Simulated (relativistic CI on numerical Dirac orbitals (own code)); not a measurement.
**Line list: Forbidden lines, Th⁸³⁺**

Method of calculation: Dirac-Coulomb-Breit CI, orbitals from a KLI potential per configuration, model QED (radiative potential, 1s self-energy scaled to tabulated hydrogen-like ionisation energies), unscaled Slater integrals (own radial code, finite nucleus).

Configuration list (outside the closed core 1s2): 2s²2p³, 2s2p⁴, 2p⁵, 2s²2p²3s, 2p⁴3s, 2s²2p²3p, 2p⁴3p, 2s²2p²3d, 2p⁴3d, 2s2p³3s, 2s2p³3p, 2s2p³3d, 2s²2p²4s, 2s²2p²4p, 2s²2p²4d, 2s²2p²4f. Levels of other configurations are missing.

| λ vac (Å) | Lower | Upper | Type | A (s⁻¹) | E lower (eV) | E upper (eV) |
| --- | --- | --- | --- | --- | --- | --- |
| 0.6418 | 2s²2p³ ²P°3/2 [1] | 2s²2p²4f ²F°7/2 [87] | E2 | 1.89e+13 | 0.0 | 19317.7 |
| 0.6654 | 2s²2p³ ²P°3/2 [1] | 2s2p³3d ²F°7/2 [79] | E2 | 3.00e+13 | 0.0 | 18632.8 |
| 0.6739 | 2s²2p³ ²P°3/2 [1] | 2s2p³3d ⁴D°1/2 [72] | E2 | 2.65e+13 | 0.0 | 18397.6 |
| 0.6744 | 2s²2p³ ²P°3/2 [1] | 2s2p³3d ²F°5/2 [71] | E2 | 1.52e+13 | 0.0 | 18384.7 |
| 0.6745 | 2s²2p³ ²P°3/2 [1] | 2s2p³3d ²D°3/2 [70] | E2 | 1.72e+13 | 0.0 | 18381.0 |
| 0.6786 | 2s²2p³ ²P°3/2 [1] | 2s2p³3d ²F°7/2 [66] | E2 | 2.54e+13 | 0.0 | 18271.4 |
| 0.6790 | 2s²2p³ ²P°3/2 [1] | 2s2p³3d ⁴D°5/2 [63] | E2 | 1.52e+13 | 0.0 | 18261.2 |
| 0.6968 | 2s²2p³ ⁴S°3/2 [2] | 2s²2p²3p ⁴D°7/2 [121] | E2 | 3.84e+12 | 3539.6 | 21332.7 |
| 0.6983 | 2s²2p³ ²P°3/2 [1] | 2s²2p²3p ²D°5/2 [42] | E2 | 3.79e+12 | 0.0 | 17754.1 |
| 0.6999 | 2s²2p³ ²P°3/2 [1] | 2s²2p²3p ²F°7/2 [40] | E2 | 4.78e+12 | 0.0 | 17714.8 |
| 0.7001 | 2s²2p³ ²P°3/2 [1] | 2s²2p²3p ²D°3/2 [39] | E2 | 4.31e+12 | 0.0 | 17710.2 |
| 0.7005 | 2s²2p³ ²P°3/2 [1] | 2s²2p²3p ⁴D°5/2 [37] | E2 | 1.02e+12 | 0.0 | 17700.2 |
| 0.8702 | 2s²2p³ ⁴S°3/2 [2] | 2s²2p²3p ²P°1/2 [43] | E2 | 3.13e+12 | 3539.6 | 17786.6 |
| 0.8716 | 2s²2p³ ²D°5/2 [3] | 2s²2p²3p ²P°1/2 [43] | E2 | 6.24e+12 | 3561.2 | 17786.6 |
| 0.8753 | 2s²2p³ ⁴S°3/2 [2] | 2s²2p²3p ²P°1/2 [38] | E2 | 2.87e+12 | 3539.6 | 17705.1 |
| 0.8756 | 2s²2p³ ⁴S°3/2 [2] | 2s²2p²3p ⁴D°5/2 [37] | E2 | 2.90e+12 | 3539.6 | 17700.2 |
| 0.8760 | 2s²2p³ ²D°5/2 [3] | 2s²2p²3p ²F°7/2 [40] | E2 | 3.31e+12 | 3561.2 | 17714.8 |
| 0.8763 | 2s²2p³ ²D°5/2 [3] | 2s²2p²3p ²D°3/2 [39] | E2 | 2.42e+12 | 3561.2 | 17710.2 |
| 0.8764 | 2s²2p³ ²P°3/2 [1] | 2s²2p²3p ²P°3/2 [18] | E2 | 4.65e+12 | 0.0 | 14147.2 |
| 0.8777 | 2s2p⁴ ²P3/2 [7] | 2s2p³3p ⁴P1/2 [69] | E2 | 5.77e+12 | 4166.2 | 18292.1 |
| 0.8782 | 2s²2p³ ²P°1/2 [4] | 2s²2p²3p ²D°5/2 [42] | E2 | 1.86e+12 | 3636.3 | 17754.1 |
| 0.8787 | 2s²2p³ ²P°1/2 [4] | 2s²2p²3p ⁴S°3/2 [41] | E2 | 1.78e+12 | 3636.3 | 17745.5 |
| 0.9387 | 2s²2p³ ²P°3/2 [8] | 2s²2p²3p ²P°1/2 [93] | E2 | 4.64e+12 | 7189.1 | 20397.4 |
| 0.9413 | 2s²2p³ ²D°5/2 [3] | 2s²2p²3p ²P°3/2 [28] | E2 | 4.95e+12 | 3561.2 | 16733.1 |
| 0.9444 | 2s²2p³ ⁴S°3/2 [2] | 2s²2p²3p ²F°5/2 [27] | E2 | 1.26e+12 | 3539.6 | 16667.5 |
| 0.9447 | 2s²2p³ ²P°3/2 [8] | 2s²2p²3p ²D°5/2 [92] | E2 | 6.24e+12 | 7189.1 | 20313.5 |
| 0.9453 | 2s²2p³ ⁴S°3/2 [2] | 2s²2p²3p ⁴D°3/2 [26] | E2 | 5.28e+12 | 3539.6 | 16655.9 |
| 0.9460 | 2s²2p³ ²D°5/2 [3] | 2s²2p²3p ²F°5/2 [27] | E2 | 5.05e+12 | 3561.2 | 16667.5 |
| 0.9475 | 2s²2p³ ²P°3/2 [1] | 2s²2p²3p ²P°1/2 [17] | E2 | 8.95e+12 | 0.0 | 13086.0 |
| 0.9514 | 2s²2p³ ²P°1/2 [4] | 2s²2p²3p ²F°5/2 [27] | E2 | 1.74e+12 | 3636.3 | 16667.5 |

Terms are leading LS components. Brackets give the number of a level in order of energy, since labels repeat. The list gives strong lines, with weight on those to low levels, among the lowest 200 of 359 levels, so that lines to higher ones, which can be the strongest, are missing. Levels whose partners in the same complex of configurations lie outside the list can be far off, and so can their lines. Rates are taken at the computed energies, electric ones in the length gauge.

At this charge energies of transitions that change n are usually good to better than 1 %, and those within a shell (Δn = 0) to a few per cent.

LS names give the leading component of a level, which can be under half, so a name can repeat, a term be missing and a line seem to break the LS rules.

The calculation behind this took 1.4 s on one thread (processor not recorded).
